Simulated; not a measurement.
Calculated with an electronic-structure code (gas phase, PBE0-D4/def2-TZVP geometries, no zero-point term in ΔE). CCSD(T)/CBS is the MP2 limit (def2-TZVPP, def2-QZVPP) plus CCSD(T) − MP2 in def2-TZVPP, frozen cores. This one scheme is used for every species. Functionals use def2-TZVPP. B3LYP here is the variant with VWN-RPA as its local correlation; programs differ in this. HSE06 is defined as in plane-wave codes. For Ga outer-core shells are correlated without core-valence functions, which leaves a few kJ/mol of doubt a bond. Scalar relativity is left out up to krypton. One conformer a species, not always the lowest.

Reaction (substitution at a C–Ga bond): `[GaH2][CH]1CO1` + `BO` → `BOC1CO1` + `[GaH3]`

| level | ΔE (kcal/mol) | difference from CCSD(T)/CBS |
| --- | --- | --- |
| LDA (SPW92) | 7.3 | -4.4 |
| PBE-D4 | 9.9 | -1.8 |
| revPBE-D4 | 9.8 | -1.9 |
| BLYP-D4 | 9.7 | -2.0 |
| r2SCAN-D4 | 9.1 | -2.6 |
| B97M-V | 6.8 | -4.9 |
| PBE0-D4 | 9.3 | -2.4 |
| B3LYP-D4 | 9.2 | -2.5 |
| r2SCAN0-D4 | 8.8 | -2.9 |
| BHLYP-D4 | 8.4 | -3.3 |
| CAM-B3LYP-D4 | 7.9 | -3.8 |
| ωB97X-V | 8.1 | -3.6 |
| ωB97M-V | 8.9 | -2.8 |
| B2PLYP | 10.0 | -1.7 |
| revPBE | 10.6 | -1.1 |
| BLYP | 9.8 | -1.9 |
| r2SCAN | 9.1 | -2.6 |
| PBE0 | 9.3 | -2.4 |
| B3LYP | 9.1 | -2.6 |
| r2SCANh | 9.0 | -2.7 |
| r2SCAN0 | 8.8 | -2.9 |
| HSE06 | 9.3 | -2.4 |
| BHLYP | 7.9 | -3.8 |
| CAM-B3LYP | 7.8 | -3.9 |
| LC-ωPBE | 8.8 | -2.9 |
| RPA@PBE/def2-TZVPP | 9.9 | -1.8 |
| HF/def2-SVP | 4.4 | -7.3 |
| MP2/def2-SVP | 9.1 | -2.6 |
| CCSD/def2-SVP | 7.3 | -4.4 |
| CCSD(T)/def2-SVP | 7.3 | -4.4 |
| HF/def2-TZVPP | 5.7 | -6.0 |
| MP2/def2-TZVPP | 12.4 | 0.7 |
| CCSD/def2-TZVPP | 10.1 | -1.6 |
| CCSD(T)/def2-TZVPP | 10.4 | -1.3 |
| HF/def2-QZVPP | 5.5 | -6.2 |
| MP2/def2-QZVPP | 13.0 | 1.3 |
| SCS-MP2/def2-QZVPP | 11.7 | 0.0 |
| HF/CBS(def2) | 5.5 | -6.2 |
| MP2/CBS(def2) | 13.6 | 1.9 |
| CCSD/CBS(def2) | 11.3 | -0.4 |
| CCSD(T)/CBS | 11.7 | 0 |

**Question.** What do rigid-rotor, harmonic-oscillator terms from PBE0-D4/def2-TZVP frequencies (298.15 K, 1 bar) make of the CCSD(T)/CBS value? (An estimate is asked.)

**Answer.** The calculation gave: ΔZPE = -1.6 kcal/mol, ΔH = +9.8 kcal/mol, ΔS = -28 J/(mol·K), ΔG = +11.8 kcal/mol.

Largest T1 diagnostic among the species: 0.014.

From BLYP to BHLYP (50 % exact exchange), in def2-TZVPP and without D4, ΔE moves by −1.9 kcal/mol. At CCSD(T), def2-SVP lies −4.4 kcal/mol from the extrapolated value and def2-TZVPP −1.3 kcal/mol.

CCSD(T)/CBS has its own doubt, a few kJ/mol and more with outer-core shells, so smaller differences from it don't rank the levels.

Wall-clock times of runs on species here (4 to 10 atoms): revPBE-D4/def2-TZVPP single point (4 runs), 0.55 to 2.6 s each; BHLYP-D4/def2-TZVPP single point (4 runs), 0.66 to 3.5 s each; LC-wPBE/def2-TZVPP single point (2 runs), 3 to 3.4 s each; wB97X-V/def2-TZVPP single point (4 runs), 2 to 9.5 s each; PBE0-D4/def2-TZVP relaxation (4 runs), 2.3 s to 1.7 min each; PBE0-D4/def2-TZVP vibrational analysis (4 runs), 13 s to 2.9 min each. They ran on 2 threads of Arm Neoverse V2 (where recorded). Some hosts were shared, and the program was a development build.
